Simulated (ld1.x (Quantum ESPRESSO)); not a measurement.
**Before and after: ultrasoft potential for polonium (Po)**

- Element: Po (Z = 84)
- Generator: ld1.x (Quantum ESPRESSO) 7.5
- Type: ultrasoft
- Functional: PBE
- Relativity: fully relativistic
- Frozen core: [Xe] 4f14
- Valence charge: 16
- Reference configuration: 5d10 6s2 6p4
- Partial waves: 6s (bound): rcut 1.50, rcutus 1.90 bohr; 6s channel at 0.25 Ry: rcut 1.50, rcutus 1.90 bohr; 6p (bound): rcut 1.90, rcutus 2.55 bohr; 6p channel at 0.75 Ry: rcut 1.90, rcutus 2.55 bohr; 5d (bound): rcut 1.45, rcutus 1.60 bohr; 5d channel at -1.2 Ry: rcut 1.45, rcutus 1.60 bohr
- Local potential: all-electron potential smoothed inside 1.80 bohr (lloc = -2)
- Core correction: none
- Augmentation charge: PSQ, inside the norm-conserving radii

Open shells are filled in proportion to 2j + 1 (rel_dist='average').

All-electron outer shells of the reference configuration (PBE, scalar-relativistic, ld1.x):

| shell | level (eV) | outermost node (bohr) | outermost maximum (bohr) |
| --- | --- | --- | --- |
| 5s | -171.91 | 0.43 | 0.76 |
| 5p | -106.19 | 0.47 | 0.83 |
| 5d | -33.23 | 0.50 | 0.99 |
| 6s | -16.91 | 0.96 | 1.79 |
| 6p | -5.62 | 1.11 | 2.30 |

Change: waves 6p (bound): rcut 1.90, rcutus 2.26 bohr; 6p channel at 0.75 Ry: rcut 1.90, rcutus 2.26 bohr.

Cutoffs: the cutoffs (Ry, on a coarse ladder) from which the occupation-weighted sum of valence levels, in a spherical-Bessel basis at the reference potential, stays within 10 and 1 mRy of its value at 400 Ry; they do not see the model core or the augmentation charge, which bear on the density cutoff. Errors are all-electron minus pseudo energies relative to the spin-unpolarised reference configuration.

Q: Predict the effect on cutoff, ghosts and configuration errors.

A: The potential gets neither clearly harder nor softer (55 Ry and 100 Ry → 55 Ry and 100 Ry); of the 7 tests that both files solve, the error grows in 0 and shrinks in 5 by more than 15 % and 0.3 meV (median size 10.7 → 2.9 meV); neither file shows a bound ghost. Less of the atom is replaced, so other configurations are described better.

```tsv
quantity	base	changed
cutoff, loose	55 Ry	55 Ry
cutoff, tight	100 Ry	100 Ry
bound ghosts	none	none
error for 5d10 6s2 6p3, meV [ΔE 9.39 eV]	+0.1	+0.1
error for 5d10 6s2 6p2, meV [ΔE 26.58 eV]	+2.0	+1.3
error for 5d10 6s2 6p1, meV [ΔE 52.33 eV]	+11	+6.4
error for 5d10 6s2 6p0, meV [ΔE 87.21 eV]	+38	+24
error for 5d10 6s2 6p4.3, meV [ΔE -1.44 eV]	+0.1	+0.1
error for 5d9 6s2 6p5, meV [ΔE 28.95 eV]	-63	-37
error for 5d10 6s0 6p6, meV [ΔE 22.64 eV]	-20	+2.9
lowest overlap eigenvalue by channel	s 0.42, p1/2 0.50, p3/2 0.50, d3/2 0.80, d5/2 0.93	s 0.42, p1/2 0.51, p3/2 0.51, d3/2 0.80, d5/2 0.93
```

Two timed runs behind this took 3.5 s of wall time each, on one thread (processor not recorded).
